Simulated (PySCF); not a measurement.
H5OSi2, charge +1, singlet, at a GFN2-xTB geometry (a state made from the parent by changing its charge), atoms displaced at random by about 0.08 Å a coordinate; DF-B3LYP/STO-3G, gradient in PySCF.

PySCF was given this input:
```python
from pyscf import gto, scf, dft

mol = gto.M(
    atom='''
Si    1.71127875   -0.29416365    0.25560148
O     0.17993887   -0.09762192   -0.09987753
Si   -1.68675274    0.41083206   -0.35379042
H     2.02411414   -1.63998451   -0.19773685
H     2.42514395    0.71563792    0.99517343
H    -1.40992385    1.83123210   -0.56729804
H    -1.95122838   -0.62677058   -1.29826927
H    -2.14364417    0.12357940    0.98851333
''',
    basis='sto-3g',
    charge=1,
    verbose=4,
)

mf = dft.RKS(mol)
mf.xc = 'b3lyp'
mf = mf.density_fit(auxbasis='def2-universal-jkfit')
mf.kernel()
g = mf.nuc_grad_method()
g.auxbasis_response = False
grad = g.kernel()
```

Task: What does PySCF print? Leave out banner, timings and long lists.

Result: 
```
PySCF version 2.14.0

[INPUT] verbose = 4
[INPUT] num. atoms = 8
[INPUT] num. electrons = 40
[INPUT] charge = 1
[INPUT] spin (= nelec alpha-beta = 2S) = 0
[INPUT] symmetry False subgroup None
[INPUT] Mole.unit = angstrom
[INPUT] Symbol           X                Y                Z      unit          X                Y                Z       unit  Magmom
[INPUT]  1 Si     1.711278750000  -0.294163650000   0.255601480000 AA    3.233848160288  -0.555888734302   0.483016794233 Bohr   0.0
[INPUT]  2 O      0.179938870000  -0.097621920000  -0.099877530000 AA    0.340035183464  -0.184478692554  -0.188741177698 Bohr   0.0
[INPUT]  3 Si    -1.686752740000   0.410832060000  -0.353790420000 AA   -3.187500718460   0.776360076591  -0.668566999295 Bohr   0.0
[INPUT]  4 H      2.024114140000  -1.639984510000  -0.197736850000 AA    3.825021369460  -3.099121572429  -0.373668491234 Bohr   0.0
[INPUT]  5 H      2.425143950000   0.715637920000   0.995173430000 AA    4.582857878146   1.352359673153   1.880605229144 Bohr   0.0
[INPUT]  6 H     -1.409923850000   1.831232100000  -0.567298040000 AA   -2.664369932992   3.460527139512  -1.072037926603 Bohr   0.0
[INPUT]  7 H     -1.951228380000  -0.626770580000  -1.298269270000 AA   -3.687287244679  -1.184424739135  -2.453373356239 Bohr   0.0
[INPUT]  8 H     -2.143644170000   0.123579400000   0.988513330000 AA   -4.050900389821   0.233531220638   1.868019464182 Bohr   0.0

nuclear repulsion = 141.830397216849
number of shells = 18
number of NR pGTOs = 84
number of NR cGTOs = 28
basis = sto-3g
ecp = {}

******** <class 'pyscf.df.df_jk.DFRKS'> ********
method = DFRKS
initial guess = minao
damping factor = 0
level_shift factor = 0
DIIS = <class 'pyscf.scf.diis.CDIIS'>
diis_start_cycle = 1
diis_space = 8
diis_damp = 0
SCF conv_tol = 1e-09
SCF conv_tol_grad = None
SCF max_cycles = 50
direct_scf = False
XC library pyscf.dft.libxc version 7.1.2
    S. Lehtola, C. Steigemann, M. J. T. Oliveira, and M. A. L. Marques,  SoftwareX 7, 1–5 (2018)
XC functionals = b3lyp
    P. J. Stephens, F. J. Devlin, C. F. Chabalowski, and M. J. Frisch,  J. Phys. Chem. 98, 11623 (1994)
radial grids:
    Treutler-Ahlrichs [JCP 102, 346 (1995); DOI:10.1063/1.469408] (M4) radial grids

becke partition: Becke, JCP 88, 2547 (1988); DOI:10.1063/1.454033
pruning grids: <function nwchem_prune>
grids dens level: 3
symmetrized grids: False
atomic radii adjust function: <function treutler_atomic_radii_adjust>
small_rho_cutoff = 0
Set gradient conv threshold to 3.16228e-05
Initial guess from minao.
tot grids = 101488
******** <class 'pyscf.df.df.DF'> ********
auxbasis = def2-universal-jkfit
init E= -649.051368023191
  HOMO = -0.362275749628502  LUMO = -0.0547703932216383  gap/eV = 8.36765
cycle= 1 E= -649.003905774615  delta_E= 0.0475  |g|= 0.725  |ddm|= 3.14
  HOMO = -0.111534776138174  LUMO = -0.0826458515938618  gap/eV = 0.78611
cycle= 2 E= -646.285120944758  delta_E= 2.72  |g|= 3.07  |ddm|= 4.95
  HOMO = -0.341849274908047  LUMO = -0.183288352168603  gap/eV = 4.31466
cycle= 3 E= -649.200512678988  delta_E= -2.92  |g|= 0.347  |ddm|= 4.17
  HOMO = -0.373365717192635  LUMO = -0.172533292271225  gap/eV = 5.46493
cycle= 4 E= -649.235852865247  delta_E= -0.0353  |g|= 0.0845  |ddm|= 0.357
  HOMO = -0.38699697612482  LUMO = -0.178820181068606  gap/eV = 5.66478
cycle= 5 E= -649.238052653133  delta_E= -0.0022  |g|= 0.0224  |ddm|= 0.0933
  HOMO = -0.389083395581923  LUMO = -0.177500751045323  gap/eV = 5.75746
cycle= 6 E= -649.238221012394  delta_E= -0.000168  |g|= 0.00116  |ddm|= 0.031
  HOMO = -0.388947352272536  LUMO = -0.177526779710437  gap/eV = 5.75305
cycle= 7 E= -649.238221468865  delta_E= -4.56e-07  |g|= 0.000138  |ddm|= 0.00162
  HOMO = -0.388954360616256  LUMO = -0.177534840756546  gap/eV = 5.75302
cycle= 8 E= -649.238221474671  delta_E= -5.81e-09  |g|= 8.97e-05  |ddm|= 0.000271
  HOMO = -0.388938781274043  LUMO = -0.177529935049173  gap/eV = 5.75273
cycle= 9 E= -649.238221477196  delta_E= -2.52e-09  |g|= 9.74e-06  |ddm|= 9.96e-05
  HOMO = -0.388937039825455  LUMO = -0.177529071236339  gap/eV = 5.75270
cycle= 10 E= -649.238221477228  delta_E= -3.21e-11  |g|= 1.07e-06  |ddm|= 1.3e-05
  HOMO = -0.388936914635572  LUMO = -0.177529411805686  gap/eV = 5.75269
Extra cycle  E= -649.238221477227  delta_E= 6.82e-13  |g|= 1.88e-06  |ddm|= 4.2e-06
converged SCF energy = -649.238221477227

******** <class 'pyscf.df.grad.rks.Gradients'> for <class 'pyscf.df.df_jk.DFRKS'> ********
unit = Eh/Bohr
grid_response = False
--------------- DFRKS gradients ---------------
         x                y                z
0 Si     0.0518717621     0.0073844747     0.0146797921
1 O     0.0313892848    -0.0130983051    -0.0001261005
2 Si    -0.0884057805     0.0078535040    -0.0326939172
3 H    -0.0164767535    -0.0014864090    -0.0038767611
4 H    -0.0086173479    -0.0030556115    -0.0029133068
5 H     0.0125593220     0.0059907189     0.0096449625
6 H     0.0113725598    -0.0014478656     0.0146233073
7 H     0.0063649639    -0.0010134256     0.0011986059
----------------------------------------------
```
